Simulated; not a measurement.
A nudged elastic band was laid between two geometries of CH2FTe (5 atoms, charge -1, multiplicity 1).

Computed with RKS BHLYP-D4/def2-SVP.

```
movable images  : 9
climbing image  : yes
spring          : 5.0 eV/Å²
optimiser       : quadratic models (default)
start path      : through a guess of the saddle point
force threshold : 0.03 eV/Å
iteration limit : 50
end points      : relaxed
```

First end point:

```xyz
5
Properties=species:S:1:pos:R:3
F -1.443 -0.538 0.822
C -0.527 -0.670 -0.231
Te 1.196 0.813 0.219
H 0.071 -1.560 0.081
H 0.703 1.954 -0.890
```

Last end point:

```xyz
5
Properties=species:S:1:pos:R:3
F -1.526 -0.546 0.699
C -0.181 -0.895 0.532
Te 1.078 0.916 0.336
H -0.144 -1.310 -0.495
H 0.773 1.836 -1.072
```

Question: What changes between the two ends?

Answer: No bond is made or broken. The height of C2 over the plane of its neighbours goes from -0.66 to 0.57 Å.

Question: Give the energies along the band, and the barrier.

Answer: It converged. The highest image is number 5 of 0 to 10, 11.9 kcal/mol above the first end and 13.4 kcal/mol above the last; the last end lies 1.5 kcal/mol below the first. A vibrational analysis at the climbing image gives one clearly imaginary mode, 620i cm⁻¹: a first-order saddle point. Limits of this set-up: an anion without diffuse functions, the dipole of an ion depends on the origin.

| image | path coordinate (Å) | energy (kcal/mol) | height of C2 over the plane of its neighbours (Å) |
| --- | --- | --- | --- |
| 0 | 0.00 | 0.0 | -0.66 |
| 1 | 0.14 | 0.1 | -0.65 |
| 2 | 0.28 | 1.7 | -0.57 |
| 3 | 0.42 | 6.0 | -0.44 |
| 4 | 0.56 | 10.3 | -0.30 |
| 5 | 0.71 | 11.9 | -0.14 |
| 6 | 0.87 | 10.0 | 0.04 |
| 7 | 1.02 | 5.4 | 0.22 |
| 8 | 1.18 | 0.9 | 0.39 |
| 9 | 1.34 | -1.2 | 0.52 |
| 10 | 1.50 | -1.5 | 0.57 |

Question: What is the geometry of the highest image?

Answer: 
```xyz
5
Properties=species:S:1:pos:R:3:forces:R:3
F -1.508 -0.568 0.806 0.01 0.00 0.00
C -0.287 -0.619 0.126 -0.01 -0.01 0.00
Te 1.049 0.846 0.319 0.00 0.00 0.00
H -0.030 -1.619 -0.204 0.00 0.01 0.00
H 0.776 1.961 -1.046 0.00 0.00 0.00
```

Question: What are the harmonic wavenumbers there?

Answer: 620i, 301, 453, 692, 745, 1066, 1279, 1499, 3272 cm⁻¹.

Run time: 2.9 min on 1 thread of Intel(R) Xeon(R) Platinum 8488C (Sapphire Rapids), on a shared host, peak memory 0.14 GiB.
